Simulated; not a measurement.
Correlation energies from several functionals, in hartree. Species: Ag [Kr] 4d10 5s1; Rb+ [Kr]; Os3+ [Xe] 4f14 5d5; Cd [Kr] 4d10 5s2. Calculated with a radial shooting solver on a logarithmic mesh with Libxc functionals: non-relativistic Kohn-Sham, LDA (Slater exchange, Perdew-Wang correlation), spin-polarised, spherical densities, point nucleus. Every spin shell is full or empty, so the densities are truly spherical. Functionals are evaluated on that one density, not self-consistently.

functional,Ag,Rb+,Os3+,Cd
PW92,-4.4411,-3.3263,-7.6541,-4.5507
PZ,-4.4386,-3.3244,-7.6535,-4.5489
Wigner,-2.4924,-1.9185,-3.8673,-2.5603
PBE,-2.4714,-1.7907,-4.4702,-2.5332
PBEsol,-2.7997,-2.0446,-5.0082,-2.8702
P86,-2.8005,-2.0360,-5.0183,-2.8738
OP (B88),-2.2946,-1.7160,-3.8817,-2.3505
TPSS,-2.4723,-1.7941,-4.4658,-2.5359
revTPSS,-2.5033,-1.8204,-4.5013,-2.5685
SCAN,-2.4770,-1.7842,-4.5050,-2.5409
B95,-2.9947,-2.1571,-5.5513,-3.0771

Time and hardware: 4 timed runs behind this needed 0.41 to 0.68 s of wall time each, on one thread (processor not recorded).
